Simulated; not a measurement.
Reactions of C2H9AlSi2, SMILES `C[SiH2][SiH]1[CH2][AlH]1`.

Isolated molecules relaxed with PBE0-D4/def2-TZVP; ΔE leaves out vibrations. CCSD(T)/CBS is the MP2 limit (def2-TZVPP, def2-QZVPP) plus CCSD(T) − MP2 in def2-TZVPP, frozen cores. This one scheme is used for every species. Triplets are unrestricted, without spin–orbit coupling. For Ge, Se outer-core shells are correlated without core-valence functions, which leaves a few kJ/mol of doubt a bond. Scalar relativity is left out up to krypton. Each species was taken in one conformer, which may not be the lowest.

```
                                                                                 reaction  HF/CBS(def2) (kJ/mol)  CCSD(T)/CBS(def2) (kJ/mol)
`C[SiH2][SiH]1[CH2][AlH]1` + `C[NH][AlH2]` → `C[SiH2][N](C)[AlH2]` + `[CH2]1[AlH][SiH2]1`                    -52                         -40
               `C[SiH2][SiH]1[CH2][AlH]1` → `[SiH3][SiH]1[CH2][AlH]1` + `[CH2]` (triplet)                    323                         475
          `C[SiH2][SiH]1[CH2][AlH]1` + `CC(=N)O` → `COC(C)=N` + `[SiH3][SiH]1[CH2][AlH]1`                     72                          84
                      `C[SiH2][SiH]1[CH2][AlH]1` + CH₄ → `C[SiH]1[CH2][AlH]1` + `C[SiH3]`                      8                          24
         `C[SiH2][SiH]1[CH2][AlH]1` + `C=C(O)F` → `C=C(F)O[SiH2]C` + `[CH2]1[AlH][SiH2]1`                   -109                         -80
                       `C[SiH2][SiH]1[CH2][AlH]1` + H₂ → `[CH2]1[AlH][SiH2]1` + `C[SiH3]`                    -44                          -4
 `C[SiH2][SiH]1[CH2][AlH]1` + `[SH][Ge][Cl]` → `C[S][Ge][Cl]` + `[SiH3][SiH]1[CH2][AlH]1`                     50                          47
            `C[SiH2][SiH]1[CH2][AlH]1` + `B[SeH]` → `B[Se][SiH2]C` + `[CH2]1[AlH][SiH2]1`                    -58                         -48
                `C[SiH2][SiH]1[CH2][AlH]1` + SiH₄ → `[SiH3][SiH2][SiH]1[CH2][AlH]1` + CH₄                     -6                         -18
                        `C[SiH2][SiH]1[CH2][AlH]1` + H₂ → `[SiH3][SiH]1[CH2][AlH]1` + CH₄                    -52                         -28
```

Largest T1 diagnostic: 0.014, for `[SiH3][SiH2][SiH]1[CH2][AlH]1`.

Wall-clock times of runs on species here (2 to 15 atoms): PBE0-D4/def2-TZVPP single point (20 runs), 0.05 to 5.5 s each on 2 to 4 threads, plus one NVIDIA H100 GPU for one of the runs; PBE0-D4/def2-TZVP relaxation (20 runs), 0.15 to 94 s each on 2 to 4 threads, plus one NVIDIA H100 GPU for one of the runs; MP2/def2-QZVPP single point (14 runs), 4.3 to 37 s each on 2 to 4 threads, plus one NVIDIA H100 GPU for one of the runs; PBE0-D4/def2-TZVP vibrational analysis (14 runs), 0.15 s to 3.8 min each on 2 to 4 threads. They ran on various AMD EPYC, Arm Neoverse and Intel Xeon processors (where recorded). Some hosts and some GPUs were shared with other jobs. The program was a development build.
